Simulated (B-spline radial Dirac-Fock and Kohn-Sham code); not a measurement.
## Scattering functions of Md⁷⁶⁺

System: mendelevium as Md⁷⁶⁺ in the configuration 1s2 2s2 2p6 3s2 3p6 3d7.

Method: relativistic Hartree-Fock (Dirac-Fock) wave functions, averaged over the configuration. Computed with a B-spline atomic structure program. f₀ is the Fourier transform of the spherical electron density, S the Waller-Hartree incoherent function, and s = sin θ/λ.

| s (Å⁻¹) | f₀ | S |
| --- | --- | --- |
| 0 | 25.000 | 0.000 |
| 0.08 | 24.987 | 0.012 |
| 0.1 | 24.979 | 0.019 |
| 0.13 | 24.965 | 0.032 |
| 0.15 | 24.953 | 0.042 |
| 0.19 | 24.925 | 0.068 |
| 0.23 | 24.890 | 0.099 |
| 0.29 | 24.826 | 0.157 |
| 0.35 | 24.747 | 0.228 |
| 0.43 | 24.620 | 0.342 |
| 0.53 | 24.426 | 0.516 |
| 0.65 | 24.143 | 0.767 |
| 0.8 | 23.718 | 1.143 |
| 0.98 | 23.111 | 1.674 |
| 1.21 | 22.200 | 2.458 |
| 1.48 | 20.976 | 3.492 |
| 1.82 | 19.272 | 4.894 |
| 2.23 | 17.113 | 6.620 |
| 2.74 | 14.492 | 8.669 |
| 3.37 | 11.655 | 10.904 |
| 4.13 | 9.065 | 13.120 |
| 5.08 | 7.030 | 15.273 |
| 6.23 | 5.720 | 17.226 |

f₀ starts at the number of electrons, 25, and has fallen to half at s ≈ 3.18 Å⁻¹. The sum of ⟨r²⟩ over the electrons is 0.2820 bohr².
